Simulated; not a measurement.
Species: CH$_{2}$N, charge 0, doublet. The isomer is cis-HCNH (SMILES [CH]=N), which lies above trans-HCNH and the lowest form, H$_{2}$CN.
B3LYP-D3(BJ)/def2-TZVP minimum from the program:
```xyz
4

C     -0.6279     0.1446     0.0221
N      0.4930    -0.3265    -0.0316
H     -1.0237     1.1662     0.0980
H      1.3407     0.2518    -0.0099
```
Charge 0, spin multiplicity 2.

Atomisation energy term by term, kcal/mol (programs: the program). Radicals and triplets start from unrestricted determinants; spin-orbit coupling is neglected. Correlated methods leave the cores frozen. Rows without X2C or -DK are non-relativistic. CBS(X,Y): correlation extrapolated as X^-3, Hartree-Fock from the larger set (Q,5: extrapolated as (X+1)exp(-9√X)). A bracket is a step between two methods taken in the basis named. '+ core + X2C': CCSD(T) terms for core correlation (cc-pwCVTZ) and scalar relativity (cc-pVTZ-DK). For partners of very few electrons the exact lower level stands in for a higher one. The UHF reference of CH2N ([CH]=N, doublet) is spin-contaminated (<S^2> up to 0.08 over the pure value in the sets run).

| term | basis | kcal/mol |
|---|---|---|
| Hartree-Fock | CBS(cc-pVQZ,cc-pV5Z) | 214.49 |
| CCSD correlation | CBS(cc-pVQZ,cc-pV5Z) | 106.31 |
| (T) | CBS(cc-pVQZ,cc-pV5Z) | 8.37 |
| CCSDT(Q) - CCSD(T) | cc-pVTZ | 0.59 |
| CCSDTQ - CCSDT(Q) | cc-pVDZ | -0.12 |
| core correlation | cc-pwCVTZ | 1.61 |
| scalar relativity | X2C, cc-pVTZ-DK | -0.34 |
| minus zero-point energy | B3LYP-D3(BJ)/def2-TZVP, harmonic | -15.55 |
| sum: D0 |  | 315.4 |

The step beyond CCSD(T) by other levels: CCSDTQ in cc-pVDZ 0.78; CCSDT(Q) in cc-pVDZ 0.90 kcal/mol.
